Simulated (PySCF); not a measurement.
Electrostatic solvation of a mixed set.

All values: PBE0/pcSseg-1 (PySCF, non-relativistic), each on one gas-phase PBE0-D3(BJ)/def2-SVP geometry that isn't relaxed in the solvent. The solvent is an IEF-PCM continuum (cavity from Bondi-type radii × 1.2). The model holds no explicit solvent molecules, cavitation or dispersion.

Task: Order them by E(solvent) − E(gas) in chloroform (ε = 4.711), most negative first (kcal/mol).
A. `[O:1]=[S:2](=[O:3])([O-:4])[CH2:5][CH2:6][C:7]([F:8])([F:9])[F:10]` (charge -1) with S2–C5–C6–C7 -178°
B. `[CH3:1][CH2:2][S:3][C:4](=[O:5])[C:6]([F:7])([F:8])[F:9]` with C1–C2–S3–C4 -81°, C2–S3–C4–O5 1°
C. `[Cl:1][C@H:2]1[CH2:3][O:4][CH2:5][CH2:6][SiH2:7]1` with Cl1–C2–C3–O4 -179°, C2–C3–O4–C5 -74°, C3–O4–C5–C6 73°, O4–C5–C6–Si7 -55°
D. `[CH2:1]=[CH:2][CH2:3][Si@@H:4]([OH:5])[CH2:6][Cl:7]` with C1–C2–C3–Si4 -110°, C2–C3–Si4–O5 -60°, C3–Si4–O5–H 161°, C3–Si4–C6–Cl7 -166°
E. `[CH3:1][S:2][c:3]1[cH:4][cH:5][n:6][o:7]1` with C1–S2–C3–C4 180°

Result: A (-45.5), E (-4.4), D (-4.0), C (-3.0), B (-2.7).

```csv
SMILES,charge,ΔE (kcal/mol),polarisation term (kcal/mol),HOMO shift (eV),dipole gas (D),dipole solvent (D),atoms
O=S(=O)([O-])CCC(F)(F)F,-1,-45.5,-46.7,-3.71,–,–,14
CSc1ccno1,0,-4.4,-4.9,-0.01,1.83,2.26,12
C=CC[Si@@H](O)CCl,0,-4.0,-4.3,+0.12,1.46,1.79,16
Cl[C@H]1COCC[SiH2]1,0,-3.0,-3.2,+0.06,2.23,2.70,16
CCSC(=O)C(F)(F)F,0,-2.7,-3.0,+0.10,2.84,3.35,14
```

The ion comes first with 45.5 kcal/mol, the neutral species gain 4.4 at most. The polarisation term is half the interaction of the solute with the induced surface charges. No dipole is given for ions, as it depends on the origin.

Time and hardware: 10 timed runs behind this (PBE0/pcSseg-1 NMR shielding; inputs of 12 to 16 atoms) needed 13 to 71 s of wall time each (median 20 s), on one thread of AMD EPYC 9R45 (where recorded). Some hosts were shared with other jobs.
